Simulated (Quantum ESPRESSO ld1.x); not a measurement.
Results of a calculation; reference values are marked as such.
Q: The aim is neutral berkelium in [Rn] 5f9 7s2. This ld1.x (Quantum ESPRESSO 7.5) run was made with `OMP_NUM_THREADS=1 ld1.x < ld1.in > ld1.out`. Can the result be used? Name any fault.

```
 &input
    zed=97.0,
    iswitch=1,
    rel=1,
    lsd=1,
    dft='PZ',
    config='[Rn] 5f9 7s2 3f1',
    verbosity='high',
    prefix='ld1',
    max_out_wfc=37,
    file_charge='ld1.rho',
 /
```

Output (excerpt):

```
     Program LD1 v.7.5 starts

 %%%%%%%%%%%%%%%%%%%%%%%%%%%%%%%%%%%%%%%%%%%%%%%%%%%%%%%%%%%%%%%%%%%%%%%%%%%%%%
     Error in routine el_config (18):
     main/angular quantum number mismatch
 %%%%%%%%%%%%%%%%%%%%%%%%%%%%%%%%%%%%%%%%%%%%%%%%%%%%%%%%%%%%%%%%%%%%%%%%%%%%%%

     stopping ...
```

A: No (refused). The line at issue: config='[Rn] 5f9 7s2 3f1'. The program stops in el_config with "main/angular quantum number mismatch": l must be smaller than n. The sound input gives -32061.935 hartree.
